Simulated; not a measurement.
Reactions of CH4ClInO (`C[O][InH][Cl]`).

Isolated molecules relaxed with PBE0-D4/def2-TZVP; ΔE leaves out vibrations. CCSD(T)/CBS adds triple-zeta CCSD(T) − MP2 to the extrapolated MP2 energy (def2 sets, frozen cores). This one scheme is used for every species. def2 core potentials past Kr. For Ga, In, Sb, Se, Sn outer-core shells are correlated without core-valence functions, which leaves a few kJ/mol of doubt a bond. Scalar relativity is left out up to krypton. Each species was taken in one conformer, which may not be the lowest.

Question: Order these by ΔE at CCSD(T)/CBS, lowest first. (Estimate.)
A. `C[O][InH][Cl]` + `F[CH2][AlH2]` → `C[O][In]([F])[Cl]` + `[CH3][AlH2]`
B. `C[O][InH][Cl]` + `[CH3][GaH][Se]C` → `C[Se][InH][Cl]` + `C[O][GaH][CH3]`
C. `C[O][InH][Cl]` + `C#CB(F)F` → `C#[C][InH][Cl]` + `COB(F)F`
D. `C[O][InH][Cl]` + `CC[SiH2][SbH2]` → `C[O][InH][CH3]` + `ClC[SiH2][SbH2]`
E. `C[O][InH][Cl]` + `CC[N](C)[Al]([Cl])[Cl]` → `CC[N](C)[InH][Cl]` + `C[O][Al]([Cl])[Cl]`
F. `C[O][InH][Cl]` + `[Cl][SnH2][SeH]` → `C[O][In]([Cl])[Cl]` + `[SeH][SnH3]`

Answer: A (-1.64 eV), C (-0.89 eV), B (-0.37 eV), E (-0.28 eV), F (-0.01 eV), D (+1.70 eV).

Largest T1 diagnostic: 0.016, for `C[O][In]([F])[Cl]`.

Wall times of runs on species here: PBE0-D4/def2-TZVP vibrational analysis (15 runs), 31 s to 3.6 min each. They ran on 2 to 4 threads of various AMD EPYC and Arm Neoverse processors (where recorded). Some shared hosts; development build.
